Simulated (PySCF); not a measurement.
C4H6BNO, SMILES C1=C(C)N=CB1O.

Geometry: PBE-D3(BJ)/def2-SVP. The structure was generated by enumeration, and PubChem lists no compound with its InChIKey, so it may never have been made. One conformer was computed; it need not be the lowest.

Two levels are set side by side: TDA-PBE/def2-SVPD (PySCF) and TDA-CAM-B3LYP/def2-SVPD (PySCF). Vertical, same geometry. The lowest singlet is HOMO→LUMO 99 % with PBE and HOMO−1→LUMO 98 % with the other functional; states are paired by order. Differences are taken from unrounded values.

```csv
quantity,TDA-PBE
lowest singlet excitation (eV),2.57
lowest triplet excitation (TDA) (eV),2.00
first bright state (f over 0.05) (eV),5.65
its oscillator strength,0.06
```

Question: These are the TDA-PBE values. What does TDA-CAM-B3LYP give? (Estimate from the structure and the level; the computed values follow.)

Answer: 
```
quantity                               TDA-CAM-B3LYP  TDA-PBE minus TDA-CAM-B3LYP
-------------------------------------  -------------  ---------------------------
lowest singlet excitation (eV)                  3.24                        -0.67
lowest triplet excitation (TDA) (eV)            2.15                        -0.15
first bright state (f over 0.05) (eV)           6.73                        -1.08
its oscillator strength                         0.07                        -0.02
```

Functionals without exact exchange tend to place singlet excitations lower, as here. Differences between two approximate levels are no errors against the true value.

Rough cost on one machine, each run with all the roots and properties that it gave: TDA-CAM-B3LYP against TDA-PBE about 3 times.
